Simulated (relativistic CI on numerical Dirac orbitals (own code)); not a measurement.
**What each ingredient does to the levels of Lr59+**

Base calculation: Dirac-Coulomb-Breit CI, KLI orbitals optimised for each configuration, model QED, unscaled Slater integrals.

CI space (outside the closed core [Ar] 3d10): 4s2 4p6 4d8, 4s2 4p6 4d7 4f, 4s2 4p5 4d9, 4s2 4p5 4d8 4f, 4s 4p6 4d9, 4s 4p6 4d8 4f, 4s2 4p6 4d7 5s, 4s2 4p6 4d6 4f 5s, 4s2 4p6 4d7 5p, 4s2 4p5 4d8 5s, 4s2 4p6 4d7 5f, 4s2 4p6 4d6 5s 5p, 4p6 4d9 4f, 4s2 4p6 4d7 6p, 4s 4p6 4d8 5p, 4p6 4d9 5p, 4p6 4d10, 4p5 4d10 4f, 4p6 4d9 5s, 4p5 4d10 5s, 4p5 4d9 4f 5s. Double excitations out of closed p, d and f shells are left out; levels of such configurations are missing from the list, as are those of other unlisted configurations, and high levels can miss mixing partners.

The lowest level and the first level of each name with at least 55 % of one term (blank where a level has no safe partner in the second run):

```json
{"Level": "4s2 4p6 4d8 3F_4", "Base (eV)": "0.000", "Shift (eV)": "0.000"}
{"Level": "4s2 4p6 4d8 3F_3", "Base (eV)": "97.869", "Shift (eV)": "+0.006"}
{"Level": "4s2 4p6 4d8 3P_1", "Base (eV)": "107.173", "Shift (eV)": "+0.004"}
{"Level": "4s2 4p6 4d8 1G_4", "Base (eV)": "107.303", "Shift (eV)": "+0.004"}
{"Level": "4s2 4p6 4d8 3F_2", "Base (eV)": "200.679", "Shift (eV)": "+0.010"}
{"Level": "4s2 4p6 4d7 4f 3D°_1", "Base (eV)": "339.925", "Shift (eV)": "-0.257"}
{"Level": "4s2 4p6 4d7 4f 3P°_0", "Base (eV)": "347.224", "Shift (eV)": "-0.255"}
{"Level": "4s2 4p5 4d9 3F°_4", "Base (eV)": "400.081", "Shift (eV)": "-0.228"}
{"Level": "4s2 4p6 4d7 4f 5D°_0", "Base (eV)": "432.675", "Shift (eV)": "-0.267"}
```

At this charge energies of transitions that change n are usually good to better than 1 %, and those within a shell (Δn = 0) to a few per cent.

One thing was changed in a second run, which moved the levels as shown. Which?
A. only the first 3 configurations
B. one mean potential for all configurations
C. QED terms removed
D. Breit term removed
E. configuration mixing switched off

B. One mean potential for all configurations. One potential for all configurations removes the relaxation of the orbitals, which moves whole configurations and changes the integrals a little.

LS names give the leading component of a level, which can be under half, so a name can repeat, a term be missing and a line seem to break the LS rules.

Run times: of two timed runs behind this, the shorter took 3.8 s of wall time and the longer 4.7 s, on one thread of Arm Neoverse N1. The hosts were shared, so the times are rough.
